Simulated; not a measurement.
Species: C₂H₄OS, SMILES `CSC=O` (charge 0, multiplicity 1).

Q: Give a relaxed geometry from PBE0-D3(BJ)/def2-TZVP run with an electronic-structure code.

A: This is not unique; one that fits is the end point of this relaxation (other conformers can exist; outside a Z-matrix the atoms follow the SMILES, hydrogens last).
Cartesian coordinates (Å) in one orientation:
```xyz
8

C     -1.060    -0.485     0.211
S      0.067    -0.467    -1.187
C      1.330     0.585    -0.574
O      1.363     1.115     0.501
H     -0.634     0.160     0.981
H     -1.160    -1.502     0.587
H     -2.032    -0.106    -0.101
H      2.125     0.705    -1.332
```
